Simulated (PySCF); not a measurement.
**Structure revision by computed shifts**

A compound C4H9FO3Si gives the data below (simulated from a calculation) and was assigned the structure `CO[SiH2]O/C(=C/F)OC`.

¹³C{¹H} NMR (computed): δ 170.3 (CH), 102.5 (CH), 52.3 (CH3, 2C).

¹H NMR (500 MHz, computed): δ 6.80 (m, 1H), 5.14 (m, 1H), 3.86 (s, 6H), 1.97 (br s, 1H).

Non-relativistic Hamiltonian, one conformer, gas phase, averaged over atoms made equivalent by symmetry, fast rotation or ring inversion. σ from GIAO-PBE0/pcSseg-1; coordinates at the GFN2-xTB level; PySCF 2.14.0 with density-fitted response routines.

Shifts are taken against calculated references (same method and geometry level): ¹H (31.72 ppm) and ¹³C (186.93 ppm) against TMS.

Problem. Compare with the shifts computed for the proposed structure, pairing carbons in order of shift.

Solution. Structure with atom numbers: `[CH3:1][O:2][SiH2:3][O:4]/[C:5](=[CH:6]/[F:7])[O:8][CH3:9]`. Each H is labelled by its parent atom.

| atom | computed for proposal | given list | difference |
| --- | --- | --- | --- |
| C5 | 157.1 | 170.3 | -13.2 |
| C6 | 129.0 | 102.5 | +26.5 |
| C9 | 58.4 | 52.3 | +6.1 |
| C1 | 52.8 | 52.3 | +0.5 |

The rms difference is 15.1 ppm and the largest +26.5 ppm at C6 (β carbon of an enol-ether or enamine type C=C). The proposal also would give 4 carbon signals, not 3. The carbon types in order of shift don't match either: C, CH, CH3, CH3 for the proposal against CH, CH, CH3, CH3 in the data. The proposal doesn't fit.

Problem. Which isomer fits?

Solution. `CO[Si](O)(/C=C/F)OC`.

- Carbon types of the structure: 2 × CH, 2 × CH3, leaving 1 H on heteroatoms.
- δC 170.3, 102.5: alkene CH.
- δC 52.3: methyl carbon bonded to O; deshielded by the electronegative neighbour.
- δH 3.86: hydrogen on a methyl carbon bonded to O; its carbon carries O, hence the downfield position.
- δH 1.97: hydrogen on an oxygen bonded to Si; exchangeable; this is the value without hydrogen bonding to other molecules.

Other isomers checked: COCCC(=O)O[SiH2]F (rms 17.6 ppm).

This is the structure that produced the data.

OH/NH shifts are gas-phase values; hydrogen bonding in solution moves them, usually downfield. Splittings by ¹⁹F in the carbon and heteronuclear signals aren't shown, as no couplings were computed. Shifts are as computed. Against solution values, carbons near 30 ppm lie about +3 ppm off and those near 130 ppm about +5 ppm. Of 1309 compounds with measured shifts, 239 miss one by over three times the rms of a fit or turn the order of signals round; such compounds aren't used in these exercises. No couplings were computed; multiplicities are counted from neighbouring protons, with m where these are inequivalent, close in shift, in a saturated or five-membered ring or joined by F or P, and br s for small geminal =CH2 splittings.

Timing: 3 timed runs behind this (PBE0/pcSseg-1 NMR shielding; inputs of 18 atoms) took 67 to 86 s of wall time each, on one thread of Arm Neoverse N1. The hosts were shared, so the times are rough.
